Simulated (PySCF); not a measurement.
## Computed structure and properties of Ce(OCH3)3(H2O)

System: Ce(OCH3)3(H2O) (singlet in the valence; each metal's 4f electrons, 1 of them, lie in its core potential, out of spins and levels); start: template (Cs). Method: PySCF 2.14.0, RKS PBE0, Ce lcecp-1-SVP with ECP47, O def2-SVP, C def2-SVP, H def2-SVP; non-relativistic Hamiltonian with scalar-relativistic core potentials where named; density fitting; no spin-orbit coupling.

Input of the relaxation:

```python
mol = gto.M(atom='''
Ce    -0.09567     0.09567    -0.09567
O      1.13983     1.33117     1.13983
C      1.95383     2.14517     1.95383
H      2.58313     2.77447     1.32453
H      1.32453     2.77447     2.58313
H      2.58313     1.51587     2.58313
O     -1.33117    -1.13983     1.13983
C     -2.14517    -1.95383     1.95383
H     -2.77447    -2.58313     1.32453
H     -1.51587    -2.58313     2.58313
H     -2.77447    -1.32453     2.58313
O      1.13983    -1.13983    -1.33117
C      1.95383    -1.95383    -2.14517
H      1.74403    -1.74403    -3.19407
H      3.00273    -1.74403    -1.93537
H      1.74403    -3.00273    -1.93537
O     -1.56647     1.56647    -1.56647
H     -1.36267     2.45157    -1.90707
H     -2.45157     1.36267    -1.90707''',
    basis={'Ce': 'lcecp-1-SVP', 'O': 'def2-SVP', 'C': 'def2-SVP', 'H': 'def2-SVP'},
    ecp={'Ce': 'lcecp-1-SVP'},
    charge=0, spin=0)
mf = dft.RKS(mol, xc='PBE0')
mf.grids.atom_grid = (50, 194)  # f atoms: unpruned, at least (60, 302)
mf = mf.density_fit()  # fitting sets: Ce AutoAux, O def2-universal-JKFIT, C def2-universal-JKFIT, H def2-universal-JKFIT
mf.conv_tol = 1e-08; mf.max_cycle = 55
mf.kernel(dm0)  # dm0: converged density of the start geometry
# quasi-Newton relaxation in Cartesian coordinates to a largest gradient under 0.00045 Eh/bohr, steps kept in the point group
```

Run from Python with OMP_NUM_THREADS=4; the lines above give its settings. Where DIIS fails, smearing, a level shift and second-order steps follow.
It took 2.6 min on 4 threads of Arm Neoverse V2 (shared host), from the converged density of the start.

Course of the relaxation:

```
step  energy above end (eV)  largest force component within the symmetry (eV/Å)
   0                 0.2978                                               1.308
   1                 0.1038                                               0.366
   2                 0.0601                                               0.312
   3                 0.0390                                               0.266
   4                 0.0165                                               0.152
   5                 0.0114                                               0.080
   6                 0.0081                                               0.041
   7                 0.0068                                               0.036
  10                 0.0018                                               0.050
  11                 0.0013                                               0.039
  12                 0.0007                                               0.054
  13                 0.0003                                               0.053
  14                 0.0000                                               0.033
  15                 0.0000                                               0.014
```
(The steps between are left out.)

Relaxed geometry (Cs):

```xyz
19

Ce    0.0838   -0.0838    0.0735
O     1.1999    1.4484    1.1483
C     1.9629    2.3007    1.9134
H     2.6329    2.9369    1.2975
H     1.3433    2.9924    2.5226
H     2.6175    1.7580    2.6270
O    -1.4484   -1.1999    1.1483
C    -2.3007   -1.9629    1.9134
H    -2.9369   -2.6329    1.2975
H    -1.7580   -2.6175    2.6270
H    -2.9924   -1.3433    2.5226
O     1.2060   -1.2060   -1.4106
C     1.9703   -1.9703   -2.2616
H     1.7531   -1.7531   -3.3287
H     3.0587   -1.8003   -2.1236
H     1.8003   -3.0587   -2.1236
O    -1.4469    1.4469   -1.3642
H    -1.2512    2.3426   -1.6637
H    -2.3426    1.2512   -1.6637
```

```tsv
contact	Å
Ce1–O2 (OCH3)	2.179
Ce1–O7 (OCH3)	2.179
Ce1–O12 (OCH3)	2.173
Ce1–O17 (H2O)	2.599
```

On the finer grid (75, 302):

```json
{"HOMO": "-6.38 eV", "LUMO": "-0.75 eV", "Dipole about the centre of mass": "5.48 D", "Set of Mulliken populations of Ce1 outside the core potential": "s 2.11, p 6.28, d 1.27, f 0.09", "D3(BJ) dispersion energy (not in the energies)": "-0.292 eV"}
```

| atom | Mulliken (e) | Löwdin (e) | spin (e) |
| --- | --- | --- | --- |
| Ce1 | 1.24 | 0.78 | 0.00 |
| O2 | -0.64 | -0.39 | 0.00 |
| C3 | 0.15 | 0.05 | 0.00 |
| H4 | 0.00 | 0.00 | 0.00 |
| H5 | 0.00 | 0.00 | 0.00 |
| H6 | 0.01 | 0.01 | 0.00 |
| O7 | -0.64 | -0.39 | 0.00 |
| C8 | 0.15 | 0.05 | 0.00 |
| H9 | 0.00 | 0.00 | 0.00 |
| H10 | 0.01 | 0.01 | 0.00 |
| H11 | 0.00 | 0.00 | 0.00 |
| O12 | -0.64 | -0.39 | 0.00 |
| C13 | 0.15 | 0.05 | 0.00 |
| H14 | 0.00 | 0.00 | 0.00 |
| H15 | 0.01 | 0.00 | 0.00 |
| H16 | 0.01 | 0.00 | 0.00 |
| O17 | -0.29 | -0.02 | 0.00 |
| H18 | 0.22 | 0.13 | 0.00 |
| H19 | 0.22 | 0.13 | 0.00 |

The 4f levels lie in the core potential and are missing. Their spin isn't counted.

On the grid (50, 194), as all that follows. Harmonic modes: 4 unstable but soft, so probably a saddle point, though modes this soft are near the noise (counted below −25 cm⁻¹); lowest -56 cm⁻¹ (negative: unstable), highest 3958 cm⁻¹, zero-point energy 3.946 eV.

Taking off one OCH3 (charge -1, singlet; the rest: singlet) in vacuum, both parts rigid, costs 8.90 eV; the small basis without counterpoise inflates it. Most of it is the attraction of opposite charges; other ways to part are cheaper, and one spin state was tried for the rest.

Rigid scan of OCH3 along the line from its metal, all other atoms held (where the atom bridges, its other bond changes as well):

(distance to O2 (Å), energy (eV)): (1.88, 1.096), (1.98, 0.416), (2.08, 0.088), (2.18, 0.000), (2.28, 0.073), (2.38, 0.251), (2.58, 0.772), (2.88, 1.668), (3.28, 2.747), (3.78, 3.785)

Taking off one H2O (charge 0, singlet; the rest: singlet) in vacuum, both parts rigid, costs 1.04 eV; the small basis without counterpoise inflates it.

Rigid scan of H2O along the line from its metal, all other atoms held (where the atom bridges, its other bond changes as well):

(distance to O17 (Å), energy (eV)): (2.30, 0.281), (2.40, 0.105), (2.50, 0.022), (2.60, 0.000), (2.70, 0.017), (2.80, 0.058), (3.00, 0.173), (3.30, 0.357), (3.70, 0.556), (4.20, 0.723)

One start shape was tried, so this needn't be the lowest isomer.

An lcecp potential fixes the number of 4f electrons, so in runs with it no electron can move into or out of that shell.
